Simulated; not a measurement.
Ag36+, 11 electrons, occupied as [Ne] 3s0.5 3p0.5 (fractional occupations, a model configuration).

Method: scalar-relativistic Kohn-Sham, LDA (Slater exchange, Perdew-Wang correlation), spin-polarised, spherical densities, finite nucleus; open shells are filled with parallel spins first (spin-orbit coupling, left out, can overturn this in heavy ions); Fermi nuclear charge, rms radius 4.5454 fm; computed with a radial shooting solver on a logarithmic mesh with Libxc functionals.

Energy parts (hartree):
part                       energy
total                 -4207.53388
kinetic                4403.67658
electron-nucleus      -9045.06783
Hartree                 510.65265
exchange-correlation    -76.79529

Orbitals (lengths in bohr, moments of r in powers of bohr; <r^-3> diverges for s and p1/2):
| orbital | occ. | eigenvalue (hartree) | <r^2> | <r> | <r^-3> |
|---|---|---|---|---|---|
| 1s up | 1 | -1009.668 | 0.001309 | 0.03112 | - |
| 1s down | 1 | -1009.577 | 0.001309 | 0.03112 | - |
| 2s up | 1 | -212.2179 | 0.02067 | 0.1326 | - |
| 2s down | 1 | -212.1152 | 0.02064 | 0.1325 | - |
| 2p up | 3 | -199.1175 | 0.01612 | 0.1152 | 3918 |
| 2p down | 3 | -199.0166 | 0.01610 | 0.1152 | 3920 |
| 3s up | 0.5 | -86.18419 | 0.1156 | 0.3189 | - |
| 3s down | 0 | -85.53819 | 0.1156 | 0.3189 | - |
| 3p up | 0.5 | -82.11643 | 0.1092 | 0.3078 | 1017 |
| 3p down | 0 | -81.49570 | 0.1091 | 0.3076 | 1022 |

The highest occupied level is 3p up at -2234.5 eV. The configuration is held as typed, so some empty levels lie below it. The spin density at the nucleus is 979.5 e/bohr^3 (1s 0.9, 2s -4.8, 3s 983.4). Spin moment in Bohr magnetons: 1. Summed over all electrons, <r^2> = 0.2530 bohr^2, which gives a Langevin (diamagnetic) susceptibility term of -0.2 x 10^-6 cm^3/mol. The density falls to 0.001 e/bohr^3 at r = 0.79 bohr. The electron density at the nucleus is 1.471e+05 e/bohr^3 (large components only).

The run behind this took 0.08 s of wall time on one thread (processor not recorded).
